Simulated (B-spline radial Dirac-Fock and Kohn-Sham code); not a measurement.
# Auger decay of the N4 hole in No³⁺

System: the No³⁺ ion, configuration 1s2 2s2 2p6 3s2 3p6 3d10 4s2 4p6 4d10 4f14 5s2 5p6 5d10 5f13 6s2 6p6, inside a Watson sphere of charge -3 and radius 2 Å (a model of the Madelung potential; inside it an electron's potential energy is raised by 21.6 eV).

Input of the calculation (task.json; shells as n, l, electrons):

```json
{"items": [{
  "Z": 102,
  "q": 3,
  "cfg": [[1, 0, 2], [2, 0, 2], [2, 1, 6], [3, 0, 2], [3, 1, 6], [3, 2, 10], [4, 0, 2], [4, 1, 6], [4, 2, 10], [4, 3, 14], [5, 0, 2], [5, 1, 6], [5, 2, 10], [5, 3, 13], [6, 0, 2], [6, 1, 6]],
  "A": 259,
  "rrms": 5.8989,
  "watson": [-3, 2.0],
  "do": ["binding", "quiet", "decay"],
  "holes": ["K", "L1", "L2", "L3", "M1", "M2", "M3", "M4", "M5", "N1", "N2", "N3", "N4", "N5", "N6", "N7"]
}]}
```

Launch: `python xray_run.py task.json out`

The computed values come from a radial B-spline solver: one-electron (LDA, Dirac) transition rates at Dirac-Fock energies. Kinetic energies are configuration averages from the vacuum level; the two-hole energies are estimated from single-hole states.

| transition | kinetic energy (eV) | width (meV) | share (%) |
| --- | --- | --- | --- |
| N4-N5O6 | 32.48 | 50.1 | 0.8 |
| N4-N5O7 | 35.29 | 66.8 | 1.0 |
| N4-N6O2 | – | 814 | 12.6 |
| N4-N7O2 | – | 82.9 | 1.3 |
| N4-N6O3 | – | 890 | 13.8 |
| N4-N7O3 | – | 59.1 | 0.9 |
| N4-N6O4 | – | 896 | 13.9 |
| N4-N6O5 | – | 928 | 14.4 |
| N4-N7O4 | – | 939 | 14.6 |
| N4-N7O5 | – | 38.0 | 0.6 |
| N4-N6P1 | – | 176 | 2.7 |
| N4-N6P2 | – | 139 | 2.2 |
| N4-O1O4 | 450.1 | 83.1 | 1.3 |
| N4-N6P3 | – | 124 | 1.9 |
| N4-N6O6 | – | 93.6 | 1.5 |
| N4-N6O7 | – | 90.1 | 1.4 |
| N4-O2O4 | 540.6 | 63.3 | 1.0 |
| N4-O1O6 | 613.7 | 25.0 | 0.4 |
| N4-O1O7 | 616.5 | 21.6 | 0.3 |
| N4-O3O4 | 647.6 | 126 | 2.0 |
| N4-O4O4 | 778.5 | 85.3 | 1.3 |
| N4-O4O5 | 794.5 | 164 | 2.6 |
| N4-O4O6 | 942.8 | 89.5 | 1.4 |
| N4-O4O7 | 944.6 | 123 | 1.9 |

A dash stands for an energy that rests on an unreliable hole state.

Coster-Kronig rates are the weakest part of this model and often come out 1.5 to 2.5 times too large. The listed channels hold 96 % of the non-radiative rate. Summed by principal shells, of 6.44 eV in all: NNO 77.2 %, NOO 14.1 %, NNP 7.7 %, NOP 0.9 %.
